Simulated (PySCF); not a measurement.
# Ac: ionisation energy

Ac [Rn] 6d1 7s2 (2D) → Ac⁺ [Rn] 7s2 (1S), as a difference of total energies. All numbers are calculated (PySCF 2.14, scalar relativity by spin-free X2C-1e, in cc-pVTZ-X2C). Correlated levels: valence: [Xe] 4f14 5d10 frozen; valence and next inner shell: [Kr] 4d10 4f14 frozen. The calculations carry no spin-orbit coupling.

| method | ionisation energy (eV) |
| --- | --- |
| UHF | 4.508 |
| LDA | 5.436 |
| PBE | 5.459 |
| PBE0 | 5.379 |
| MP2 (valence) | 4.958 |
| SCS-MP2 (valence) | 4.872 |
| MP2 (valence and next inner shell) | 4.857 |
| SCS-MP2 (valence and next inner shell) | 4.789 |

Problem. How much does correlation contribute at MP2 (valence and next inner shell)?

Solution. 4.857 − (4.508) = 0.349 eV, measured against UHF.

A first-order spin-orbit estimate (lowest level to lowest level, LS coupling) adds 0.211 eV.

MP2 underrates the near-degeneracy of ns² with np² in the lower species.

One determinant can mix LS terms or lose the atom's symmetry, so its energy needn't be that of a pure term.

For comparison: 5.380 eV (measured; NIST Atomic Spectra Database, ionization energies).
